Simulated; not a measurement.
Molecular dynamics of BH$_{6}$O$_{3}$P

The input (input.yaml):

```yaml
crystal:
  periodic: [false, false, false]
  atoms:
    - { symbol: B, position_ang: [-0.3689, -0.011, -0.388] }
    - { symbol: O, position_ang: [1.0041, 1.0119, -0.769] }
    - { symbol: O, position_ang: [-0.1347, -1.1558, -1.1323] }
    - { symbol: O, position_ang: [-1.5244, 0.7219, -0.3915] }
    - { symbol: H, position_ang: [1.3365, 1.0092, 0.458] }
    - { symbol: P, position_ang: [0.4618, -0.0213, 1.679] }
    - { symbol: H, position_ang: [1.6311, 0.4466, -1.2279] }
    - { symbol: H, position_ang: [-0.9182, -1.5521, -1.5104] }
    - { symbol: H, position_ang: [-1.8911, 0.942, -1.2481] }
    - { symbol: H, position_ang: [-0.5253, -0.0895, 2.6369] }
    - { symbol: H, position_ang: [0.9291, -1.3018, 1.8933] }
magnetization:
  spin_polarized: true
basis:
  gaussian: { orbitals: "6-31G" }
hamiltonian:
  xc: pbe0
md:
  timestep: 0.5
  n_steps: 150
  ensemble: nve
  temperature: 100.0
  initial_velocities: maxwell_boltzmann
  seed: 143029
```

Run as:

```bash
$ dft run input.yaml --threads 1 --pin off --max-ram 2048MiB --backend cpu --events-out ev --progress --plain --runs-dir out
```

It starts from a rough guess of a transition structure, not a stationary point.

Output, in part (one step line in 6, the closing report, with atoms numbered from 0):

```
md step     0: t =     0.00 fs  T =   100.0 K  F+E_penalty+E_count = -16190.17547599 eV  E_kin = 0.116334 eV  conserved = -16190.05914199 eV  (27 SCF iters)
md step     6: t =     3.00 fs  T =   461.0 K  F+E_penalty+E_count = -16190.59759459 eV  E_kin = 0.536352 eV  conserved = -16190.06124279 eV  (29 SCF iters)
md step    12: t =     6.00 fs  T =   384.9 K  F+E_penalty+E_count = -16190.50571237 eV  E_kin = 0.447718 eV  conserved = -16190.05799455 eV  (27 SCF iters)
md step    18: t =     9.00 fs  T =   729.0 K  F+E_penalty+E_count = -16190.91329327 eV  E_kin = 0.848092 eV  conserved = -16190.06520100 eV  (27 SCF iters)
md step    24: t =    12.00 fs  T =   356.5 K  F+E_penalty+E_count = -16190.47420343 eV  E_kin = 0.414756 eV  conserved = -16190.05944789 eV  (32 SCF iters)
md step    30: t =    15.00 fs  T =   734.0 K  F+E_penalty+E_count = -16190.92407399 eV  E_kin = 0.853835 eV  conserved = -16190.07023857 eV  (30 SCF iters)
md step    36: t =    18.00 fs  T =   700.0 K  F+E_penalty+E_count = -16190.88592513 eV  E_kin = 0.814365 eV  conserved = -16190.07156002 eV  (31 SCF iters)
md step    42: t =    21.00 fs  T =   423.0 K  F+E_penalty+E_count = -16190.55113368 eV  E_kin = 0.492055 eV  conserved = -16190.05907871 eV  (30 SCF iters)
md step    48: t =    24.00 fs  T =   831.8 K  F+E_penalty+E_count = -16191.03587748 eV  E_kin = 0.967719 eV  conserved = -16190.06815833 eV  (29 SCF iters)
md step    54: t =    27.00 fs  T =   618.0 K  F+E_penalty+E_count = -16190.78587497 eV  E_kin = 0.718974 eV  conserved = -16190.06690058 eV  (27 SCF iters)
md step    60: t =    30.00 fs  T =   467.3 K  F+E_penalty+E_count = -16190.60373702 eV  E_kin = 0.543584 eV  conserved = -16190.06015278 eV  (29 SCF iters)
md step    66: t =    33.00 fs  T =   741.7 K  F+E_penalty+E_count = -16190.92937730 eV  E_kin = 0.862889 eV  conserved = -16190.06648847 eV  (28 SCF iters)
md step    72: t =    36.00 fs  T =   528.4 K  F+E_penalty+E_count = -16190.67797739 eV  E_kin = 0.614679 eV  conserved = -16190.06329800 eV  (28 SCF iters)
md step    78: t =    39.00 fs  T =   592.5 K  F+E_penalty+E_count = -16190.75113212 eV  E_kin = 0.689228 eV  conserved = -16190.06190401 eV  (30 SCF iters)
md step    84: t =    42.00 fs  T =   701.8 K  F+E_penalty+E_count = -16190.88147568 eV  E_kin = 0.816438 eV  conserved = -16190.06503799 eV  (32 SCF iters)
md step    90: t =    45.00 fs  T =   544.2 K  F+E_penalty+E_count = -16190.69567038 eV  E_kin = 0.633057 eV  conserved = -16190.06261381 eV  (32 SCF iters)
md step    96: t =    48.00 fs  T =   635.5 K  F+E_penalty+E_count = -16190.80236227 eV  E_kin = 0.739334 eV  conserved = -16190.06302790 eV  (32 SCF iters)
md step   102: t =    51.00 fs  T =   624.3 K  F+E_penalty+E_count = -16190.78992919 eV  E_kin = 0.726247 eV  conserved = -16190.06368174 eV  (33 SCF iters)
md step   108: t =    54.00 fs  T =   624.0 K  F+E_penalty+E_count = -16190.79095424 eV  E_kin = 0.725930 eV  conserved = -16190.06502436 eV  (32 SCF iters)
md step   114: t =    57.00 fs  T =   656.9 K  F+E_penalty+E_count = -16190.82874301 eV  E_kin = 0.764217 eV  conserved = -16190.06452597 eV  (31 SCF iters)
md step   120: t =    60.00 fs  T =   555.6 K  F+E_penalty+E_count = -16190.70906832 eV  E_kin = 0.646345 eV  conserved = -16190.06272289 eV  (32 SCF iters)
md step   126: t =    63.00 fs  T =   684.6 K  F+E_penalty+E_count = -16190.86517893 eV  E_kin = 0.796368 eV  conserved = -16190.06881053 eV  (32 SCF iters)
md step   132: t =    66.00 fs  T =   685.5 K  F+E_penalty+E_count = -16190.86478645 eV  E_kin = 0.797491 eV  conserved = -16190.06729499 eV  (32 SCF iters)
md step   138: t =    69.00 fs  T =   479.3 K  F+E_penalty+E_count = -16190.61928022 eV  E_kin = 0.557593 eV  conserved = -16190.06168701 eV  (29 SCF iters)
md step   144: t =    72.00 fs  T =   658.6 K  F+E_penalty+E_count = -16190.83542360 eV  E_kin = 0.766184 eV  conserved = -16190.06923954 eV  (28 SCF iters)
md step   150: t =    75.00 fs  T =   536.6 K  F+E_penalty+E_count = -16190.69318937 eV  E_kin = 0.624231 eV  conserved = -16190.06895877 eV  (28 SCF iters)
Total energy: -16190.69321201 eV, -594.9970010954 hartree
Atom 0 at    -0.287191    -0.007479    -0.168180 Å, force    -0.002614    -0.064421    -0.410364 eV/Å
Atom 1 at     0.954911     1.054519    -1.258195 Å, force    -0.222140     5.069448     3.297873 eV/Å
Atom 2 at     0.034979    -1.062642    -1.117171 Å, force    -0.399949    -0.615986     0.651028 eV/Å
Atom 3 at    -1.376323     0.860284    -0.228783 Å, force    -0.377454    -0.552609     0.184743 eV/Å
Atom 4 at     1.489213     1.654863    -0.593843 Å, force    -1.227546    -1.524360    -1.913029 eV/Å
Atom 5 at     0.299999    -0.155778     1.790351 Å, force     0.534768     0.410815    -1.129930 eV/Å
Atom 6 at     1.372896     0.263415    -1.442672 Å, force     2.099747    -3.136185    -1.163334 eV/Å
Atom 7 at     0.237848    -1.979446    -0.821007 Å, force    -0.355594     0.879144     0.004903 eV/Å
Atom 8 at    -2.055408     0.859343    -0.922426 Å, force     0.495611    -0.080598    -0.176412 eV/Å
Atom 9 at    -1.062576    -0.007813     2.151892 Å, force    -0.383366    -0.225561     0.470292 eV/Å
Atom 10 at     0.412939    -1.592971     1.792620 Å, force    -0.161463    -0.159688     0.184232 eV/Å
Dipole moment:     0.208350    -0.323602    -0.290034 e Å
```

The run went to its last step. The conserved energy stayed within 1.3 meV per atom of its start (net change -0.89 meV per atom), so the integration is sound. The system heated up, since it started high on the potential surface and ran downhill. A run of 0.075 ps of so small a system gives no equilibrium averages. The orbitals stay closed-shell, which can raise the energy where a bond breaks towards radicals; this wasn't checked here. Limits of this set-up: no polarisation functions.

The step under study would form B1–P6, O2–H5 and break B1–O2, H5–P6. These pairs go: B1–P6 2.23 → 2.05 Å, O2–H5 1.27 → 1.04 Å, B1–O2 1.75 → 1.96 Å, H5–P6 1.82 → 3.22 Å. In the last frame they stand as after the step (other bonds may differ from the relaxed reactants and products). It ends as BH4O2P + H2O. Pairs count as bonded within 1.25 times the sum of covalent radii (0.12 Å more for H–H).

Last frame:

```xyz
11
Properties=species:S:1:pos:R:3
B -0.287 -0.007 -0.168
O 0.955 1.054 -1.258
O 0.035 -1.063 -1.117
O -1.376 0.860 -0.229
H 1.489 1.655 -0.594
P 0.300 -0.156 1.790
H 1.373 0.263 -1.443
H 0.238 -1.979 -0.821
H -2.055 0.859 -0.922
H -1.063 -0.008 2.152
H 0.413 -1.593 1.793
```

The run took 12 min on 1 thread of Arm Neoverse V1, with other jobs on the host, peak memory 0.18 GiB.
